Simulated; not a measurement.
Reaction (cleavage of the Zn–Ga bond): `CO[CH2][GaH][ZnH]` + `[SH][GaH2]` → `[ZnH][S][GaH2]` + `CO[CH2][GaH2]`

Gas-phase electronic energies from the program, PBE0-D4/def2-TZVP geometries. CBS: MP2 limit from def2 TZ/QZ plus the TZ coupled-cluster correction, frozen cores. DFT in def2-TZVPP. B3LYP here is the variant with VWN-RPA as its local correlation; programs differ in this. For Ga outer-core shells are correlated without core-valence functions, which leaves a few kJ/mol of doubt a bond. Scalar relativity is left out up to krypton. One conformer a species, not always the lowest.

Problem. Is it downhill or uphill in electronic energy at CCSD(T)/CBS, and by how much? (An estimate is asked.)

Solution. Computed: Downhill: ΔE = -65.4 kJ/mol.

Problem. What do these levels give: PBE-D4, B3LYP-D4, r2SCAN0-D4, CAM-B3LYP-D4, ωB97X-V, BLYP, r2SCAN, HF/def2-SVP, MP2/def2-SVP, CCSD(T)/def2-SVP, HF/CBS(def2), MP2/CBS(def2)? (Estimate.)

Solution. The program gave: PBE-D4 -49.5, B3LYP-D4 -54.1, r2SCAN0-D4 -65.7, CAM-B3LYP-D4 -60.6, ωB97X-V -65.5, BLYP -47.9, r2SCAN -63.3, HF/def2-SVP -77.3, MP2/def2-SVP -70.8, CCSD(T)/def2-SVP -61.5, HF/CBS(def2) -78.2, MP2/CBS(def2) -73.7 kJ/mol.

Largest T1 diagnostic among the species: 0.015.

At CCSD(T), def2-SVP lies +3.9 kJ/mol from the extrapolated value and def2-TZVPP +1.7 kJ/mol. From BLYP to BHLYP (50 % exact exchange), in def2-TZVPP and without D4, ΔE moves by −15.2 kJ/mol. Leaving LDA and LC-ωPBE aside and taking each functional with its dispersion term where it has one, the values, not all of them listed here, spread over 21.0 kJ/mol, from PBE-QIDH to BLYP-D4.

Wall-clock times of runs on species here (5 to 12 atoms): BLYP-D4/def2-TZVPP single point (4 runs), 0.85 to 1.9 s each on 2 to 4 threads, plus one NVIDIA H100 GPU for one of the runs; CCSD(T)/def2-TZVPP single point (2 runs), 10 s to 2.7 min each on 2 to 4 threads. They ran on various AMD EPYC, Arm Neoverse and Intel Xeon processors (where recorded). Some hosts and some GPUs were shared with other jobs. The program was a development build.
